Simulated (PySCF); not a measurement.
Delta-SCF ions had no search for a lower state. Excitations are Tamm–Dancoff values on a coarser integration grid. The basis has no diffuse functions, so Rydberg states are missing or too high.

Cartesian coordinates (Å):
```xyz
12

C     -1.4634    -0.3047    -0.6876
C     -0.9953     0.3491     0.5651
C      0.2745     0.4960     0.9444
Si     1.7590    -0.0898    -0.0177
H     -2.1203    -1.1504    -0.4605
H     -0.6375    -0.6719    -1.3002
H     -2.0507     0.3936    -1.2923
H     -1.7852     0.7328     1.2109
H      0.4582     0.9982     1.8918
H      1.8343     0.5465    -1.3621
H      2.9925     0.2602     0.7344
H      1.7391    -1.5646    -0.2238
```
Charge 0, spin multiplicity 1.

Question: Give the HOMO, total energy, brightest of the four lowest singlets (TDA), vertical ionisation energy (Delta-SCF), S1–T1 gap (TDA), T1 excitation (TDA), HOMO–LUMO gap and S1 oscillator strength at the level PBE0-D3(BJ)/def2-TZVP (PySCF).

Answer: 
| Property | Result |
|---|---|
| HOMO | -7.51 eV |
| total energy | -408.3806 Ha |
| brightest of the four lowest singlets (TDA) | 6.94 eV |
| vertical ionisation energy (Delta-SCF) | 9.53 eV |
| S1–T1 gap (TDA) | 2.65 eV |
| T1 excitation (TDA) | 4.08 eV |
| HOMO–LUMO gap | 7.10 eV |
| S1 oscillator strength | 0.003 |
